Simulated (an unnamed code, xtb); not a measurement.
Species: sum formula SnH3F (charge 0, singlet). SMILES: [F][SnH3]

Atoms: F1, Sn2, H3, H4, H5. Bonds: F1-Sn2, Sn2-H3, Sn2-H4, Sn2-H5.

Optimised bond lengths (Å) and angles (degrees) at several levels: GFN1-xTB with xtb; HF/def2-TZVP with the unnamed code; wB97X-V/def2-TZVP with the unnamed code.

```
coordinate  GFN1-xTB  HF/def2-TZVP  wB97X-V/def2-TZVP
----------  --------  ------------  -----------------
F1-Sn2         1.896         1.903              1.926
Sn2-H3         1.639         1.698              1.695
F1-Sn2-H3      100.7         105.2              104.9
H3-Sn2-H4      116.6         113.4              113.7
```
